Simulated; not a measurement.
Se IV, configuration [Ar] 3d10 4s2 4p0.75 5s0.25 (fractional occupations, a model configuration).

Method: scalar-relativistic Kohn-Sham, PBE, spin-polarised, spherical densities, point nucleus; open shells are filled with parallel spins first; computed with a radial shooting solver on a logarithmic mesh with Libxc functionals.

Energy parts (hartree):
| part | energy |
|---|---|
| total | -2427.52617 |
| kinetic | 2477.25634 |
| electron-nucleus | -5809.69067 |
| Hartree | 991.65299 |
| exchange-correlation | -86.74482 |

Orbitals (lengths in bohr, moments of r in powers of bohr; r(max) is where P^2 peaks; r(90%) holds 90 % of the orbital's charge):
| orbital | occ. | eigenvalue (hartree) | r(90%) | r(max) | <r> | <r^2> |
|---|---|---|---|---|---|---|
| 1s up | 1 | -460.9856 | 0.0788 | 0.02880 | 0.04408 | 0.002616 |
| 1s down | 1 | -460.9833 | 0.0788 | 0.02880 | 0.04408 | 0.002616 |
| 2s up | 1 | -60.47158 | 0.303 | 0.1644 | 0.1959 | 0.04527 |
| 2s down | 1 | -60.47048 | 0.303 | 0.1645 | 0.1959 | 0.04527 |
| 2p up | 3 | -53.36060 | 0.279 | 0.1317 | 0.1711 | 0.03585 |
| 2p down | 3 | -53.35861 | 0.279 | 0.1317 | 0.1711 | 0.03585 |
| 3s up | 1 | -9.24282 | 0.855 | 0.5021 | 0.5738 | 0.3790 |
| 3s down | 1 | -9.23965 | 0.855 | 0.5022 | 0.5737 | 0.3788 |
| 3p up | 3 | -7.01792 | 0.901 | 0.5002 | 0.5890 | 0.4069 |
| 3p down | 3 | -7.01423 | 0.901 | 0.5002 | 0.5888 | 0.4065 |
| 3d up | 5 | -3.34457 | 1.04 | 0.4524 | 0.6266 | 0.4892 |
| 3d down | 5 | -3.33926 | 1.04 | 0.4524 | 0.6252 | 0.4862 |
| 4s up | 1 | -1.87142 | 2.38 | 1.445 | 1.632 | 3.012 |
| 4s down | 1 | -1.83079 | 2.38 | 1.438 | 1.629 | 3.001 |
| 4p up | 0.75 | -1.39316 | 2.75 | 1.631 | 1.868 | 3.966 |
| 4p down | 0 | -1.35072 | 2.76 | 1.625 | 1.868 | 3.972 |
| 4d up | 0 | -0.76058 | 3.96 | 2.254 | 2.636 | 7.981 |
| 4d down | 0 | -0.72012 | 3.95 | 2.275 | 2.637 | 7.973 |
| 5s up | 0.25 | -0.71111 | 5.20 | 3.465 | 3.659 | 14.98 |
| 5p up | 0 | -0.57354 | 5.98 | 4.016 | 4.207 | 19.83 |

The highest occupied level is 5s up at -19.350 eV. The configuration is held as typed, so some empty levels lie below it. Spin moment in Bohr magnetons: 1. The density falls to 0.001 e/bohr^3 at r = 3.53 bohr.

The run behind this took 0.22 s of wall time on one thread (processor not recorded).
